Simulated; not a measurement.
Values are calculated unless marked as measured or tabulated.
Bh IV, 104 electrons, occupied as [Rn] 5f14 6d4.

Code: a radial shooting solver on a logarithmic mesh with Libxc functionals. Model: Dirac Kohn-Sham, PBE, spin-unpolarised, spherical densities, point nucleus; open shells fill j = l - 1/2 first.

Energy parts (hartree):
part                        energy
total                  -41883.4750
kinetic                 57883.8427
electron-nucleus      -114169.8801
Hartree                 15044.1753
exchange-correlation     -641.6129

Orbitals (lengths in bohr, moments of r in powers of bohr):
orbital	occ.	eigenvalue (hartree)	<1/r>	<r^4>	small-component weight
1s1/2	2	-6254.522	169.7	8.184e-08	1.85e-01
2s1/2	2	-1243.827	44.62	0.00001016	4.51e-02
2p1/2	2	-1203.356	44.30	5.511e-06	4.52e-02
2p3/2	4	-893.9063	27.21	0.00001446	3.52e-02
3s1/2	2	-329.2556	15.74	0.0003646	1.58e-02
3p1/2	2	-311.2257	15.57	0.0003008	1.57e-02
3p3/2	4	-237.1533	11.02	0.0006036	1.27e-02
3d3/2	4	-211.1018	10.92	0.0003671	1.26e-02
3d5/2	6	-197.7935	10.19	0.0004403	1.20e-02
4s1/2	2	-92.06788	6.704	0.006942	6.04e-03
4p1/2	2	-83.67588	6.564	0.006828	5.93e-03
4p3/2	4	-62.96791	5.014	0.01250	4.79e-03
4d3/2	4	-50.47984	4.845	0.01208	4.56e-03
4d5/2	6	-46.99517	4.584	0.01404	4.32e-03
4f5/2	6	-30.56133	4.362	0.01204	3.97e-03
4f7/2	8	-29.55693	4.264	0.01292	3.86e-03
5s1/2	2	-23.33408	3.070	0.1055	2.21e-03
5p1/2	2	-19.75329	2.946	0.1188	2.09e-03
5p3/2	4	-14.06314	2.345	0.2192	1.64e-03
5d3/2	4	-9.01201	2.134	0.3091	1.40e-03
5d5/2	6	-8.19174	2.026	0.3653	1.31e-03
6s1/2	2	-4.59960	1.314	2.161	5.93e-04
6p1/2	2	-3.42930	1.190	3.137	4.98e-04
5f5/2	6	-2.40778	1.596	1.135	8.56e-04
6p3/2	4	-2.40248	0.9348	6.895	3.36e-04
5f7/2	8	-2.25769	1.552	1.277	8.18e-04
6d3/2	4	-1.15710	0.6846	24.91	1.80e-04
6d5/2	0	-1.08003	0.6441	30.90	1.60e-04

The highest occupied level is 6d3/2 at -31.486 eV. For comparison, the ionisation energy in NIST's Atomic Spectra Database is 37.3 eV (semi-empirical). In exact Kohn-Sham theory the highest level is minus the ionisation energy, but local and semilocal functionals leave it too shallow, through self-interaction and a potential that decays too fast; potentials with the right tail come closer. Summed over all electrons, <r^2> = 51.95 bohr^2, which gives a Langevin (diamagnetic) susceptibility term of -41.1 x 10^-6 cm^3/mol. The density falls to 0.001 e/bohr^3 at r = 3.61 bohr.

Beside tabulated values, note that spin-unpolarised runs miss the spin-polarisation part of the exchange energy of open shells.

Run time: the calculation behind this took 0.35 s of wall time on one thread (processor not recorded).
